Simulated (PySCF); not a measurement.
Cl$_{4}$Ge, singlet, geometry from GFN2-xTB; B3LYP/6-31G, IEF-PCM(acetonitrile) run with PySCF.

Here is a job for PySCF.
```python
from pyscf import gto, scf, dft, solvent

mol = gto.M(
    atom='''
Cl   -0.92984300   -1.51698526   -1.16631341
Ge    0.00000000    0.00000000    0.00000000
Cl    2.08165088   -0.40743266    0.16391300
Cl   -0.28124887    1.88846878   -0.93846895
Cl   -0.87055902    0.03594914    1.94086937
''',
    basis='6-31g',
    verbose=4,
)

mf = dft.RKS(mol)
mf.xc = 'b3lyp'
mf = mf.PCM()
mf.with_solvent.method = 'IEF-PCM'
mf.with_solvent.eps = 35.688
mf.with_solvent.vdw_scale = 1.0
mf.kernel()
mf.analyze()
```

Output, abridged:

```
PySCF version 2.14.0

[INPUT] verbose = 4
[INPUT] num. atoms = 5
[INPUT] num. electrons = 100
[INPUT] charge = 0
[INPUT] spin (= nelec alpha-beta = 2S) = 0
[INPUT] symmetry False subgroup None
[INPUT] Mole.unit = angstrom
[INPUT] Symbol           X                Y                Z      unit          X                Y                Z       unit  Magmom
[INPUT]  1 Cl    -0.929843000000  -1.516985260000  -1.166313410000 AA   -1.757148608844  -2.866686676402  -2.204012920308 Bohr   0.0
[INPUT]  2 Ge     0.000000000000   0.000000000000   0.000000000000 AA    0.000000000000   0.000000000000   0.000000000000 Bohr   0.0
[INPUT]  3 Cl     2.081650880000  -0.407432660000   0.163913000000 AA    3.933750050160  -0.769936141603   0.309750678256 Bohr   0.0
[INPUT]  4 Cl    -0.281248870000   1.888468780000  -0.938468950000 AA   -0.531483337143   3.568688788992  -1.773449291908 Bohr   0.0
[INPUT]  5 Cl    -0.870559020000   0.035949140000   1.940869370000 AA   -1.645118123070   0.067934029014   3.667711552857 Bohr   0.0

nuclear repulsion = 805.368080727042
number of shells = 39
number of NR pGTOs = 274
number of NR cGTOs = 79
basis = 6-31g
ecp = {}

******** <class 'pyscf.solvent._attach_solvent.PCMRKS'> ********
method = PCMRKS
initial guess = minao
damping factor = 0
level_shift factor = 0
DIIS = <class 'pyscf.scf.diis.CDIIS'>
diis_start_cycle = 1
diis_space = 8
diis_damp = 0
SCF conv_tol = 1e-09
SCF conv_tol_grad = None
SCF max_cycles = 50
direct_scf = True
direct_scf_tol = 1e-13
XC library pyscf.dft.libxc version 7.1.2
    S. Lehtola, C. Steigemann, M. J. T. Oliveira, and M. A. L. Marques,  SoftwareX 7, 1–5 (2018)
XC functionals = b3lyp
    P. J. Stephens, F. J. Devlin, C. F. Chabalowski, and M. J. Frisch,  J. Phys. Chem. 98, 11623 (1994)
radial grids:
    Treutler-Ahlrichs [JCP 102, 346 (1995); DOI:10.1063/1.469408] (M4) radial grids

becke partition: Becke, JCP 88, 2547 (1988); DOI:10.1063/1.454033
pruning grids: <function nwchem_prune>
grids dens level: 3
symmetrized grids: False
atomic radii adjust function: <function treutler_atomic_radii_adjust>
small_rho_cutoff = 0
******** <class 'pyscf.solvent.pcm.PCM'> (In testing) ********

WARN: PCM is an experimental feature. It is still in testing.
Features and APIs may be changed in the future.

lebedev_order = 29 (302 grids per sphere)
eps = 35.688
frozen = False
Set gradient conv threshold to 3.16228e-05
Initial guess from minao.
tot grids = 96160
PCM E_diel = -0.00166081456696575
Solvent Energy = -0.00166081456696575
init E= -3917.5338631179
  HOMO = -0.346061791904568  LUMO = -0.085798660352439  gap/eV = 7.08212
PCM E_diel = -0.0413310324783369
Solvent Energy = -0.0413310324783369
cycle= 1 E= -3917.46050685984  delta_E= 0.0734  |g|= 0.494  |ddm|= 2.66
  HOMO = -0.308342348975541  LUMO = -0.126408547816113  gap/eV = 4.95067
PCM E_diel = -0.00493027553522669
Solvent Energy = -0.00493027553522669
cycle= 2 E= -3917.4472743477  delta_E= 0.0132  |g|= 0.628  |ddm|= 2.14
  HOMO = -0.335513053837469  LUMO = -0.110073448204602  gap/eV = 6.13452
PCM E_diel = -0.0143802980583486
Solvent Energy = -0.0143802980583486
cycle= 3 E= -3917.56177418233  delta_E= -0.114  |g|= 0.0537  |ddm|= 1.01
  HOMO = -0.335996473716568  LUMO = -0.105777597208167  gap/eV = 6.26457
PCM E_diel = -0.0157187360518433
Solvent Energy = -0.0157187360518433
cycle= 4 E= -3917.56239647336  delta_E= -0.000622  |g|= 0.00579  |ddm|= 0.0751
  HOMO = -0.335199725876281  LUMO = -0.104272371412252  gap/eV = 6.28385
PCM E_diel = -0.0158286736880995
Solvent Energy = -0.0158286736880995
cycle= 5 E= -3917.56240068927  delta_E= -4.22e-06  |g|= 0.00136  |ddm|= 0.00899
  HOMO = -0.335431675663487  LUMO = -0.104592735680042  gap/eV = 6.28145
PCM E_diel = -0.0157949898060573
Solvent Energy = -0.0157949898060573
cycle= 6 E= -3917.56240125983  delta_E= -5.71e-07  |g|= 4.22e-05  |ddm|= 0.0029
  HOMO = -0.335426919018417  LUMO = -0.104588946855463  gap/eV = 6.28142
PCM E_diel = -0.0157951522740767
Solvent Energy = -0.0157951522740767
cycle= 7 E= -3917.56240126064  delta_E= -8.11e-10  |g|= 5.33e-06  |ddm|= 0.000124
  HOMO = -0.335426426754809  LUMO = -0.104589294472283  gap/eV = 6.28140
PCM E_diel = -0.0157950935658809
Solvent Energy = -0.0157950935658809
Extra cycle  E= -3917.56240126066  delta_E= -2.73e-11  |g|= 5.89e-06  |ddm|= 1.87e-05
converged SCF energy = -3917.56240126066
**** SCF Summaries ****
Total Energy =                       -3917.562401260664956
Nuclear Repulsion Energy =             805.368080727042070
One-electron Energy =                -7038.291344679961185
Two-electron Energy =                 2315.376657785819589
Two-electron Coulomb Energy =         2507.744767714476893
DFT Exchange-Correlation Energy =     -192.368109928657418
HOMO-LUMO gap [eV] =                     6.281398314289620
**** MO energy ****
MO #1   energy= -398.810319382043  occ= 2
MO #2   energy= -101.54689488425   occ= 2
MO #3   energy= -101.546869791955  occ= 2
MO #4   energy= -101.54685977049   occ= 2
MO #5   energy= -101.546816501451  occ= 2
MO #6   energy= -49.8842394206691  occ= 2
MO #7   energy= -44.4081012339763  occ= 2
MO #8   energy= -44.4081009500049  occ= 2
MO #9   energy= -44.4081003753957  occ= 2
MO #10  energy= -9.48267767940295  occ= 2
MO #11  energy= -9.48262807903316  occ= 2
MO #12  energy= -9.48261449697281  occ= 2
MO #13  energy= -9.48257198049593  occ= 2
MO #14  energy= -7.24508564258922  occ= 2
MO #15  energy= -7.2450657800655   occ= 2
MO #16  energy= -7.24505625754818  occ= 2
MO #17  energy= -7.24501164546447  occ= 2
MO #18  energy= -7.23529860887257  occ= 2
MO #19  energy= -7.23529650527135  occ= 2
MO #20  energy= -7.23527874095897  occ= 2
MO #21  energy= -7.23527388305539  occ= 2
MO #22  energy= -7.23526210065066  occ= 2
MO #23  energy= -7.23525697893146  occ= 2
MO #24  energy= -7.23521411327776  occ= 2
MO #25  energy= -7.2352106491861   occ= 2
MO #26  energy= -6.3308096894262   occ= 2
MO #27  energy= -4.50280142370873  occ= 2
MO #28  energy= -4.50279980094474  occ= 2
MO #29  energy= -4.50279641503557  occ= 2
MO #30  energy= -1.306541823296    occ= 2
MO #31  energy= -1.30653817899112  occ= 2
MO #32  energy= -1.30653127012253  occ= 2
MO #33  energy= -1.30260846528964  occ= 2
MO #34  energy= -1.30260443925141  occ= 2
MO #35  energy= -0.898671029553965 occ= 2
MO #36  energy= -0.84576806863054  occ= 2
MO #37  energy= -0.845750582311869 occ= 2
MO #38  energy= -0.845705204983585 occ= 2
MO #39  energy= -0.567406071154385 occ= 2
MO #40  energy= -0.43818163985933  occ= 2
MO #41  energy= -0.438171324958228 occ= 2
MO #42  energy= -0.438148094969921 occ= 2
MO #43  energy= -0.359746970731378 occ= 2
MO #44  energy= -0.359729353907423 occ= 2
MO #45  energy= -0.352871442029847 occ= 2
MO #46  energy= -0.35286290916103  occ= 2
MO #47  energy= -0.352858018922441 occ= 2
MO #48  energy= -0.3354670552101   occ= 2
MO #49  energy= -0.335441346687256 occ= 2
MO #50  energy= -0.335426426754809 occ= 2
MO #51  energy= -0.104589294472283 occ= 0
MO #52  energy= 0.0173432697391764 occ= 0
MO #53  energy= 0.0173534280660676 occ= 0
MO #54  energy= 0.0173653727709909 occ= 0
MO #55  energy= 0.104476138974338  occ= 0
MO #56  energy= 0.172544823898297  occ= 0
MO #57  energy= 0.172559350317591  occ= 0
MO #58  energy= 0.172567340781002  occ= 0
 ** Mulliken pop on meta-lowdin orthogonal AOs  **
 ** Mulliken pop  **
 ** Mulliken atomic charges  **
charge of    0Cl =     -0.22160
charge of    1Ge =      0.88640
charge of    2Cl =     -0.22160
charge of    3Cl =     -0.22162
charge of    4Cl =     -0.22158
Dipole moment(X, Y, Z, Debye):  0.00009, -0.00016,  0.00095
```
